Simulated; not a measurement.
C5H4CuF6O2P⁺, that is Cu(hfac)(PH3) with one electron fewer, relaxed as a doublet with UKS PBE-D4/def2-SVP, starting from the PBE-D4/def2-SVP geometry of the neutral singlet. Force threshold 0.03 eV/Å.

The relaxation made no stability test and no search for a lower SCF solution. No other spin state of charge 1 was run.

Start:

```xyz
19

Cu   -1.717   -0.408    0.061
O    -0.413   -0.380   -1.420
C     0.797   -0.043   -1.244
C     1.643   -0.102   -2.537
F     1.078    0.657   -3.498
F     1.703   -1.373   -2.990
F     2.911    0.333   -2.356
C     1.433    0.351   -0.049
C     0.774    0.409    1.197
C     1.598    0.814    2.441
F     0.994    1.829    3.091
F     2.855    1.206    2.133
F     1.687   -0.232    3.291
O    -0.441    0.155    1.459
H     2.496    0.615   -0.087
P    -3.814   -0.860    0.120
H    -4.379   -1.872   -0.724
H    -4.741    0.178   -0.217
H    -4.462   -1.278    1.330
```

| step | energy (eV) | largest force component (eV/Å) | SCF passes |
| --- | --- | --- | --- |
| 1 | -79504.1158 | 1.962 | 28 |
| 2 | -79504.3467 | 0.917 | 27 |
| 3 | -79504.4124 | 0.196 | 26 |
| 4 | -79504.4154 | 0.062 | 26 |
| 5 | -79504.4157 | 0.028 | 27 |

Force components are those of the run's own axes.

End:

| atom | x (Å) | y (Å) | z (Å) |
| --- | --- | --- | --- |
| Cu1 | -1.667 | -0.397 | 0.067 |
| O2 | -0.373 | -0.355 | -1.332 |
| C3 | 0.849 | -0.028 | -1.217 |
| C4 | 1.642 | -0.107 | -2.568 |
| F5 | 1.026 | 0.658 | -3.474 |
| F6 | 1.649 | -1.379 | -2.978 |
| F7 | 2.898 | 0.317 | -2.403 |
| C8 | 1.522 | 0.366 | -0.050 |
| C9 | 0.829 | 0.416 | 1.171 |
| C10 | 1.602 | 0.821 | 2.474 |
| F11 | 0.953 | 1.825 | 3.068 |
| F12 | 2.849 | 1.205 | 2.182 |
| F13 | 1.639 | -0.240 | 3.286 |
| O14 | -0.396 | 0.149 | 1.375 |
| H15 | 2.585 | 0.628 | -0.090 |
| P16 | -3.927 | -0.870 | 0.110 |
| H17 | -4.394 | -1.905 | -0.751 |
| H18 | -4.817 | 0.190 | -0.229 |
| H19 | -4.471 | -1.292 | 1.359 |

By distances, no bond broke or formed. The bond that changes most is Cu1–P16, from 2.15 to 2.31 Å (atoms count from 1).

No frequencies were taken in this run, so the end may be a saddle point.

Hardware: 2 threads of AMD EPYC 7R13 on a shared host and a share (18 GiB) of an NVIDIA H100 80GB HBM3. Wall time 16 s, peak host memory 0.91 GiB.
